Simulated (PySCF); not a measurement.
# Excitation energy of Po⁺ by level of theory

Po⁺ [Xe] 4f14 5d10 6s2 6p3 (4S) → Po⁺ [Xe] 4f14 5d10 6s1 6p4 (4P), as a difference of total energies. Computed with PySCF 2.14 in x2c-TZVPPall, with scalar relativity by spin-free X2C-1e. Correlated levels: valence: [Xe] 4f14 5d10 frozen; valence and next inner shell: [Kr] 4d10 4f14 frozen. The calculations carry no spin-orbit coupling.

```json
{"method": "UHF", "excitation energy (eV)": "11.471"}
{"method": "LDA", "excitation energy (eV)": "12.097"}
{"method": "PBE", "excitation energy (eV)": "11.943"}
{"method": "PBE0", "excitation energy (eV)": "11.882"}
{"method": "r2SCAN", "excitation energy (eV)": "11.862"}
{"method": "wB97M-V", "excitation energy (eV)": "11.757"}
{"method": "revPBE", "excitation energy (eV)": "11.882"}
{"method": "r2SCANh", "excitation energy (eV)": "11.847"}
{"method": "ROHF", "excitation energy (eV)": "11.560"}
{"method": "MP2 (valence)", "excitation energy (eV)": "11.343"}
{"method": "SCS-MP2 (valence)", "excitation energy (eV)": "11.314"}
{"method": "MP2 (valence and next inner shell)", "excitation energy (eV)": "11.911"}
{"method": "SCS-MP2 (valence and next inner shell)", "excitation energy (eV)": "11.785"}
```

How much does correlation contribute at MP2 (valence and next inner shell)?

11.911 − (11.471) = 0.440 eV, measured against UHF.

Spin-orbit coupling is strong in these open shells (close to jj coupling). The scalar numbers leave it out and a first-order estimate fails, so it can dominate the gap to the real levels.
